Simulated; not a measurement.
Input:
A basis named .json is the Basis Set Exchange file of that set.

Input:
```yaml
crystal:
  periodic: [false, false, false]
  atoms:
    - {symbol: Si, position_ang: [-0.57094198, 0.00991701, 0.60583621]}
    - {symbol: F, position_ang: [-1.12171734, -1.20912240, -0.38883768]}
    - {symbol: F, position_ang: [-1.04384326, 1.28641517, -0.35629868]}
    - {symbol: Cl, position_ang: [1.61666077, -0.04908666, -0.10443998]}
basis:
  gaussian:
    orbitals: aug-cc-pV_D+d_Z.json
total_charge: -1
magnetization: {spin_polarized: false}
correlation: {method: ccsd_t, electrons: outside_noble_gas}
```

**Question.** What final total energy does it print?

**Answer.** -948.25918 Eh (CCSD(T)/aug-cc-pV(D+d)Z). The basis has 110 functions.

It need not be the lowest isomer of its formula. Whether it binds its extra electron was not tested at this geometry.
